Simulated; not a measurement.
Results of a calculation; reference values are marked as such.
Question: Coulomb parameter of the 4d shell of the ruthenium ion Ru2+ in the model configuration [Kr] 4d5 5s1, as a second difference U = [E(n + 0.5) + E(n - 0.5) - 2 E(n)] / (0.5)^2 with all orbitals relaxed. "Bare": the charge of the atom changes with n. "Screened": the 5s shell takes up the change at fixed total charge, which measures U(4d,4d) + U(5s,5s) - 2 U(4d,5s). Level of theory: Dirac Kohn-Sham, BLYP, spin-unpolarised, spherical densities, finite nucleus; open shells are shared between the two j in proportion to 2j + 1; Fermi nuclear charge, rms radius 4.4809 fm (a radial shooting solver on a logarithmic mesh with Libxc functionals). Estimate both.

Answer: U(bare) = 12.901 eV, U(screened by 5s) = 1.953 eV.

Cost: 5 timed runs behind this took 0.11 to 0.13 s of wall time each (median 0.11 s), on one thread (processor not recorded).
